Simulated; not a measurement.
Fe IV, 23 electrons, occupied as [Ar] 3d4.75 4p0.25 (fractional occupations, a model configuration). All-electron calculation, Dirac Kohn-Sham, Wu-Cohen GGA, spin-unpolarised, spherical densities, finite nucleus; open shells fill j = l - 1/2 first; Fermi nuclear charge, rms radius 3.7377 fm. Program: a radial shooting solver on a logarithmic mesh with Libxc functionals.

Radial electron density D(r) = 4 pi r^2 rho(r):

r (bohr),D(r) (e/bohr)
0.001936,0.5713
0.002218,0.7353
0.002521,0.9307
0.002888,1.193
0.003283,1.502
0.003761,1.914
0.004309,2.429
0.004897,3.029
0.00561,3.813
0.006428,4.773
0.007306,5.863
0.00837,7.246
0.009513,8.780
0.0109,10.67
0.01249,12.84
0.01419,15.11
0.01626,17.74
0.01863,20.51
0.02117,23.14
0.02426,25.82
0.02757,28.06
0.03158,29.94
0.03618,31.11
0.04113,31.44
0.04712,30.93
0.05355,29.73
0.06135,27.96
0.07029,26.14
0.07989,24.87
0.09153,24.50
0.1049,25.44
0.1192,27.50
0.1365,30.44
0.1552,33.11
0.1778,34.80
0.2037,34.40
0.2315,31.77
0.2652,27.02
0.3039,21.41
0.3454,16.73
0.3957,13.63
0.4497,12.88
0.5152,13.89
0.5903,15.51
0.6709,16.39
0.7686,15.83
0.8736,13.88
1.001,10.84
1.147,7.609
1.303,4.979
1.493,2.909
1.711,1.584
1.944,0.8638
2.228,0.4558
2.532,0.2578
2.9,0.1445
3.323,0.07928
3.777,0.04161
4.327,0.01808
4.957,0.006373
5.634,0.001896
6.455,0.0003933

D(r) has 3 maxima, at r = 0.0408, 0.187, 0.687 bohr, and minima at 0.0894, 0.443 bohr, inside which lie 2.13, 10.66 electrons.

The run behind this took 0.09 s of wall time on one thread of AMD EPYC 7R43. The host was shared with other jobs, which can slow a run.
